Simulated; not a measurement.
`C=C[O][AlH2]` → `C[CH]1[O][AlH]1`  (isomerisation)

Calculated with an electronic-structure code (gas phase, PBE0-D4/def2-TZVP geometries, no zero-point term in ΔE). CBS: MP2 limit from def2 TZ/QZ plus the TZ coupled-cluster correction, frozen cores. Functionals use def2-TZVPP. B3LYP here is the variant with VWN-RPA as its local correlation; programs differ in this. HSE06 is defined as in plane-wave codes. One conformer a species, not always the lowest.

`C=C[O][AlH2]`:

Cartesian coordinates in Å:
```
C 0.573 -1.777 -0.522
C 0.526 -0.546 -0.032
O -0.561 0.241 -0.114
Al -0.931 1.817 0.406
H 1.479 -2.359 -0.424
H -0.280 -2.217 -1.023
H 1.389 -0.109 0.472
H -2.383 2.321 0.067
H 0.188 2.630 1.171
```

`C[CH]1[O][AlH]1`:

```xyz
9

C    -0.130   -0.544    1.112
C    -0.018    0.537    0.078
O     1.218    0.451   -0.743
Al   -0.116    0.342   -1.803
H     0.673   -0.450    1.853
H    -0.065   -1.545    0.679
H    -1.085   -0.465    1.639
H    -0.109    1.531    0.525
H    -0.368    0.143   -3.341
```

Is it downhill or uphill in electronic energy at CCSD(T)/CBS, and by how much? (An estimate is asked.)

The calculation gave: Uphill: ΔE = +99.0 kJ/mol.

What do these levels give: B97M-V, PBE0-D4, B3LYP-D4, CAM-B3LYP-D4, HSE06, CAM-B3LYP, HF/def2-SVP, CCSD/def2-SVP, CCSD(T)/def2-SVP, CCSD/def2-TZVPP, HF/CBS(def2), CCSD/CBS(def2)? (An estimate is asked.)

Computed: B97M-V 106.9, PBE0-D4 91.1, B3LYP-D4 110.8, CAM-B3LYP-D4 111.3, HSE06 90.9, CAM-B3LYP 111.6, HF/def2-SVP 156.8, CCSD/def2-SVP 117.4, CCSD(T)/def2-SVP 113.6, CCSD/def2-TZVPP 107.7, HF/CBS(def2) 150.6, CCSD/CBS(def2) 104.5 kJ/mol.

Largest T1 diagnostic among the species: 0.016.

From BLYP to BHLYP (50 % exact exchange), in def2-TZVPP and without D4, ΔE moves by +13.7 kJ/mol. In def2-TZVPP, CCSD(T) changes the Hartree–Fock value by −48.3 kJ/mol (the triples alone add −5.5 kJ/mol) and MP2 changes it by −56.6 kJ/mol.

Wall times of runs on species here (9 atoms): CCSD(T)/def2-SVP single point (2 runs), 2.2 to 3.1 s each; PBE0-D4/def2-TZVPP single point (2 runs), 2.5 to 3.2 s each; B3LYP-D4/def2-TZVPP single point (2 runs), 3.9 to 4.8 s each; B97M-V/def2-TZVPP single point (2 runs), 10 s each; CCSD(T)/def2-TZVPP single point (2 runs), 55 to 73 s each; PBE0-D4/def2-TZVP vibrational analysis (2 runs), 1.8 to 2.1 min each. They ran on 2 threads of Arm Neoverse V1 or Arm Neoverse V2. The hosts were shared, so the times are rough. The program was a development build.
